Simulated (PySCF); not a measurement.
Isomers of C7H14, from PBE0-D3(BJ)/def2-SVP geometry optimisation, gas phase (PySCF). One conformer each, no zero-point energy, no frequencies.

Question: Which is lowest in electronic energy at this level?
A. `[CH3:1][CH:2]1[CH2:3][CH2:4][CH2:5][CH2:6][CH2:7]1` with C1–C2–C3–C4 179°, C2–C3–C4–C5 -55°, C3–C4–C5–C6 55°, C4–C5–C6–C7 -55°: A = 4226, B = 2194, C = 1595 MHz, dipole 0.07 D
B. `[CH2:1]=[C:2]([CH2:3][CH3:4])[CH:5]([CH3:6])[CH3:7]` with C1–C2–C3–C4 1°, C1–C2–C5–C6 57° (2-ethyl-3-methylbut-1-ene): A = 4354, B = 1471, C = 1433 MHz, dipole 0.57 D
C. `[CH2:1]=[CH:2][C:3]([CH3:4])([CH3:5])[CH2:6][CH3:7]` with C1–C2–C3–C4 1°, C2–C3–C6–C7 -64°: A = 2766, B = 2293, C = 1797 MHz, dipole 0.32 D
D. `[CH3:1]/[CH:2]=[C:3](\[CH3:4])[CH2:5][CH2:6][CH3:7]` with C2–C3–C5–C6 -118°, C3–C5–C6–C7 61°: A = 4056, B = 1478, C = 1342 MHz, dipole 0.32 D
E. `[CH3:1][CH2:2][CH:3]1[CH2:4][CH2:5][CH2:6][CH2:7]1` with C1–C2–C3–C4 174°, C2–C3–C4–C5 158°, C3–C4–C5–C6 -42°, C4–C5–C6–C7 36°, C5–C6–C7–C3 -17° (ethylcyclopentane): A = 5441, B = 1664, C = 1396 MHz, dipole 0.05 D
F. `[CH3:1][CH2:2][CH2:3][CH:4]1[CH2:5][CH2:6][CH2:7]1` with C1–C2–C3–C4 -179°, C2–C3–C4–C5 174°, C3–C4–C5–C6 -142°, C4–C5–C6–C7 19°, C5–C6–C7–C4 -19°, C3–C4–C7–C6 142° (propylcyclobutane): A = 7408, B = 1208, C = 1115 MHz, dipole 0.11 D

Answer: A. That is methylcyclohexane, `C1CC(C)CCC1`, 7.8 kcal/mol below the next.

```tsv
SMILES	mapped SMILES	E (Eh)	relative (kcal/mol)	relative (kJ/mol)	dipole (D)
CC1CCCCC1	[CH3:1][CH:2]1[CH2:3][CH2:4][CH2:5][CH2:6][CH2:7]1	-274.67909	0.0	0.0	0.07
CCC1CCCC1	[CH3:1][CH2:2][CH:3]1[CH2:4][CH2:5][CH2:6][CH2:7]1	-274.66674	7.8	32.4	0.05
C/C=C(\C)CCC	[CH3:1]/[CH:2]=[C:3](\[CH3:4])[CH2:5][CH2:6][CH3:7]	-274.64051	24.2	101.3	0.32
CCCC1CCC1	[CH3:1][CH2:2][CH2:3][CH:4]1[CH2:5][CH2:6][CH2:7]1	-274.63737	26.2	109.5	0.11
C=C(CC)C(C)C	[CH2:1]=[C:2]([CH2:3][CH3:4])[CH:5]([CH3:6])[CH3:7]	-274.63641	26.8	112.1	0.57
C=CC(C)(C)CC	[CH2:1]=[CH:2][C:3]([CH3:4])([CH3:5])[CH2:6][CH3:7]	-274.63497	27.7	115.8	0.32
```

As drawn, the highest has a C=C bond outside aromatic rings and a quaternary carbon, which the lowest lacks.

Cost: 6 timed runs behind this (PBE0-D3(BJ)/def2-SVP geometry optimisation; inputs of 21 atoms) needed 50 s to 3 min of wall time each (median 65 s), on one thread of various Arm Neoverse and Intel Xeon processors (where recorded). Some hosts were shared, so the times are rough.
